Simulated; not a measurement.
Cm88+, 8 electrons, occupied as [He] 2s2 2p4.

Method: Dirac Kohn-Sham, relativistic LDA (MacDonald-Vosko exchange, VWN5 correlation), spin-unpolarised, spherical densities, finite nucleus; open shells fill j = l - 1/2 first; Fermi nuclear charge, rms radius 5.8153 fm; computed with a radial shooting solver on a logarithmic mesh with Libxc functionals.

Energy parts (eV):
| part | energy |
|---|---|
| total | -488826.23 |
| kinetic | 666508.09 |
| electron-nucleus | -1174803.92 |
| Hartree | 22073.76 |
| exchange-correlation | -2604.16 |

Orbitals (lengths in bohr, moments of r in powers of bohr; r(90%) holds 90 % of the orbital's charge):
orbital  occ.  eigenvalue (eV)      <r>      <r^2>       <r^4>  r(90%)  small-component weight
1s1/2       2        -137935.5  0.01286  0.0002335   1.577e-07  0.0239                1.40e-01
2s1/2       2        -33861.54  0.05207   0.003277  0.00001908  0.0824                3.45e-02
2p1/2       2        -33325.06  0.04174   0.002214  0.00001052  0.0708                3.45e-02
2p3/2       2        -28410.56  0.05191   0.003269  0.00002062  0.0840                2.91e-02

The highest occupied level is 2p3/2 at -28411 eV. Summed over all electrons, <r^2> = 0.01799 bohr^2, which gives a Langevin (diamagnetic) susceptibility term of -0.0142 x 10^-6 cm^3/mol. The density falls to 0.001 e/bohr^3 at r = 0.24 bohr.

Run time: the run behind this needed 0.03 s of wall time on one thread (processor not recorded).
